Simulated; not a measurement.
Md XXX, configuration [Xe] 4f14 5d4.

All-electron calculation, scalar-relativistic Kohn-Sham, exchange-only LDA, spin-polarised, spherical densities, point nucleus; open shells are filled with parallel spins first (spin-orbit coupling, left out, can overturn this in heavy ions). Program: a radial shooting solver on a logarithmic mesh with Libxc functionals.

Energy parts (eV):
part                   energy
total              -960045.11
kinetic            1189274.92
electron-nucleus  -2425753.54
Hartree             290073.13
exchange            -13639.62

Orbitals (lengths in bohr, moments of r in powers of bohr; <r^-3> diverges for s and p1/2):
orbital	occ.	eigenvalue (eV)	<1/r>	<r>	<r^-3>
1s up	1	-147412.7	148.0	0.01177	-
1s down	1	-147412.7	148.0	0.01177	-
2s up	1	-29269.24	34.88	0.04940	-
2s down	1	-29267.80	34.88	0.04940	-
2p up	3	-23518.33	27.26	0.04752	71520
2p down	3	-23517.02	27.26	0.04752	71530
3s up	1	-8205.145	12.70	0.1278	-
3s down	1	-8204.311	12.70	0.1278	-
3p up	3	-6643.699	10.61	0.1345	18050
3p down	3	-6642.828	10.61	0.1345	18050
3d up	5	-5497.150	9.721	0.1230	1821
3d down	5	-5495.963	9.721	0.1230	1820
4s up	1	-2775.612	5.594	0.2733	-
4s down	1	-2774.149	5.593	0.2732	-
4p up	3	-2264.859	4.773	0.2985	5055
4p down	3	-2263.367	4.774	0.2984	5056
4d up	5	-1826.275	4.315	0.3072	476.1
4d down	5	-1824.537	4.317	0.3069	476.4
4f up	7	-1388.532	3.990	0.2941	111.5
4f down	7	-1386.791	3.994	0.2937	111.6
5s up	1	-1208.528	2.715	0.5322	-
5s down	1	-1202.206	2.724	0.5310	-
5p up	3	-1028.895	2.365	0.5882	1555
5p down	3	-1021.693	2.371	0.5873	1565
5d up	4	-859.2792	2.116	0.6370	141.3
5d down	0	-851.7703	2.119	0.6365	141.8
6s up	0	-672.8823	1.564	0.9082	-
6s down	0	-667.1887	1.556	0.9115	-
6p up	0	-593.5535	1.402	0.9938	664.1
6p down	0	-588.6549	1.393	0.9983	655.3

The highest occupied level is 5d up at -859.28 eV. For comparison, the ionisation energy in NIST's Atomic Spectra Database is 885 eV (theoretical). In exact Kohn-Sham theory the highest level is minus the ionisation energy, but local and semilocal functionals leave it too shallow, through self-interaction and a potential that decays too fast; potentials with the right tail come closer. Spin moment in Bohr magnetons: 4.

The calculation behind this took 0.29 s (wall time) on one thread (processor not recorded).
